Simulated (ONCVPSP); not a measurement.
## Es: ONCV pseudisation with PBE, scalar-relativistic reference atom.

| Property | Result |
| --- | --- |
| Element | Es (Z = 99) |
| Generator | ONCVPSP 4.0.1 |
| Type | optimised norm-conserving Vanderbilt (ONCV) |
| Functional | PBE |
| Relativity | scalar-relativistic |
| Frozen core | [Xe] 4f14 5d10 |
| Valence charge | 21 |
| Reference configuration | 5f11 6s2 6p6 7s2 |
| Partial waves | 6s+7s: rc 2.05 bohr, ncon 4, nbas 7, qcut 5.9 1/bohr, 2 projectors; 6p: rc 1.50 bohr, ncon 4, nbas 8, qcut 6.3 1/bohr, 1 projector; d scattering state at 0.22 Ha: rc 1.85 bohr, ncon 3, nbas 7, qcut 5.7 1/bohr, 1 projector; 5f: rc 1.60 bohr, ncon 5, nbas 9, qcut 11 1/bohr, 2 projectors, debl 3 Ha |
| Local potential | polynomial inside 1.05 bohr (lpopt 1, dvloc0 4 Ha) |
| Core correction | Teter function, fcfact 4.75, rcfact 1.65 |

In the d channel the program set the typed energies aside and used 0.050 Ha.

All-electron outer shells of the reference configuration (PBE, scalar-relativistic, ld1.x):

```
shell  level (eV)  outermost node (bohr)  outermost maximum (bohr)
   6s      -58.16                   0.67                      1.17
   6p      -24.53                   0.77                      1.43
   5f       -4.53                   0.38                      0.84
   7s       -4.01                   1.53                      3.25
```

Q: Estimate the cutoffs (Ha) at which the residual kinetic energy of the hardest occupied pseudo-wave falls to 1 and 0.1 mHa per electron.

A: 51 Ha and 56 Ha.

Q: Does the potential have ghost states?

A: Ghosts flagged at negative energy: s at -51.8 eV, p at -8.5 eV; no localised positive-energy state flagged. A true bound ghost makes a file unfit for plane-wave use.

Q: Which valence shell sets the plane-wave cutoff?

A: 5f: 51 Ha for 1 mHa per electron, against 19 Ha for 6p.

Its largest configuration-test error is +96 meV (5f10 6s2 6p6 7s0). 1 of 4 tests not solved or not reliable.

The ONCVPSP run behind this took 4.3 s of wall time on one thread (processor not recorded).
